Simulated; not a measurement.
Reactions of `N=C=C[SiH2][SiH3]`.

Computed with an electronic-structure code on PBE0-D4/def2-TZVP structures; ΔE is electronic, products minus reactants. CBS: MP2 limit from def2 TZ/QZ plus the TZ coupled-cluster correction, frozen cores. This one scheme is used for every species. DFT in def2-TZVPP. Elements past krypton have def2 core potentials. For Br, Ge, Sn outer-core shells are correlated without core-valence functions, which leaves a few kJ/mol of doubt a bond. Scalar relativity is left out up to krypton. One conformer a species, not always the lowest.

```json
{"reaction": "`N=C=C[SiH2][SiH3]` + `[OH][Al]([F])[Cl]` → `[F][Al]([Cl])[O][SiH3]` + `N=C=C[SiH3]`", "CCSD(T)/CBS(def2) (kJ/mol)": "?"}
{"reaction": "`N=C=C[SiH2][SiH3]` + `BCSCF` → `BCS[SiH2][SiH3]` + `N=C=CCF`", "CCSD(T)/CBS(def2) (kJ/mol)": "-29"}
{"reaction": "`N=C=C[SiH2][SiH3]` + `[NH2][AlH][OH]` → `N=C=C[SiH3]` + `[OH][AlH][NH][SiH3]`", "CCSD(T)/CBS(def2) (kJ/mol)": "-51"}
{"reaction": "`N=C=C[SiH2][SiH3]` + `C[N]([GeH3])[SiH2]F` → `N=C=C[SiH2][GeH3]` + `CN([SiH3])[SiH2]F`", "CCSD(T)/CBS(def2) (kJ/mol)": "-58"}
{"reaction": "`N=C=C[SiH2][SiH3]` + GeH₄ → `N=C=C[SiH2][GeH3]` + SiH₄", "CCSD(T)/CBS(def2) (kJ/mol)": "-17"}
{"reaction": "`N=C=C[SiH2][SiH3]` + `BN` → `BN[SiH2][SiH3]` + `C=C=N`", "CCSD(T)/CBS(def2) (kJ/mol)": "?"}
{"reaction": "`N=C=C[SiH2][SiH3]` + `[OH][SnH3]` → `[SiH3][SiH2][SnH3]` + `N=C=CO`", "CCSD(T)/CBS(def2) (kJ/mol)": "114"}
{"reaction": "`N=C=C[SiH2][SiH3]` → `C[SiH2][SiH]1C=N1`", "CCSD(T)/CBS(def2) (kJ/mol)": "-11"}
{"reaction": "`N=C=C[SiH2][SiH3]` → `[SiH3]/N=C1\\C[SiH2]1`", "CCSD(T)/CBS(def2) (kJ/mol)": "58"}
{"reaction": "`N=C=C[SiH2][SiH3]` + `C[O][AlH][Br]` → `C[O][AlH][SiH2][SiH3]` + `N=C=CBr`", "CCSD(T)/CBS(def2) (kJ/mol)": "?"}
```

(1) Fill in the missing values. (An estimate is asked.)

Largest T1 diagnostic: 0.016, for `C[SiH2][SiH]1C=N1`.

## Answers

(1) The program gave: `N=C=C[SiH2][SiH3]` + `[OH][Al]([F])[Cl]` → `[F][Al]([Cl])[O][SiH3]` + `N=C=C[SiH3]`: -106.0 kJ/mol; `N=C=C[SiH2][SiH3]` + `BN` → `BN[SiH2][SiH3]` + `C=C=N`: -11.6 kJ/mol; `N=C=C[SiH2][SiH3]` + `C[O][AlH][Br]` → `C[O][AlH][SiH2][SiH3]` + `N=C=CBr`: +253.1 kJ/mol.

Wall-clock times of runs on species here (5 to 14 atoms): PBE0-D4/def2-TZVPP single point (25 runs), 0.45 to 11 s each on 2 to 4 threads, plus one NVIDIA H100 GPU for one of the runs; PBE0-D4/def2-TZVP vibrational analysis (20 runs), 9 s to 4.6 min each on 2 to 4 threads, plus one NVIDIA H100 GPU for one of the runs. They ran on various AMD EPYC, Arm Neoverse and Intel Xeon processors (where recorded). Some hosts and some GPUs were shared, and the program was a development build.
